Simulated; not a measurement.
All-electron atom: Ru2+ in [Kr] 4d5 4f1 (not the ground configuration). All-electron calculation, Dirac Kohn-Sham, AM05, spin-unpolarised, spherical densities, finite nucleus; open shells are shared between the two j in proportion to 2j + 1; Fermi nuclear charge, rms radius 4.4809 fm. Program: a radial shooting solver on a logarithmic mesh with Libxc functionals.

Spin-orbit splittings of the eigenvalues, e(l+1/2) - e(l-1/2), with zeta = 2 splitting/(2l+1) and mean radii in bohr:

shell  occ.  splitting (eV)  zeta (eV)  <r> j=l-1/2  <r> j=l+1/2
2p        6           130.7      87.11       0.1237       0.1285
3p        6           22.20      14.80       0.3959       0.4066
3d       10           4.331      1.732       0.3821       0.3856
4p        6           3.518      2.345        1.089        1.118
4d        5          0.4163     0.1665        1.435        1.448
4f        1       0.0006057  0.0001731        5.356        5.357
5p        0          0.4440     0.2960        3.045        3.119
5d        0         0.04015    0.01606        4.652        4.674

Run time: the calculation behind this took 0.15 s of wall time on one thread of Arm Neoverse V2. The host was shared, so the time is rough.
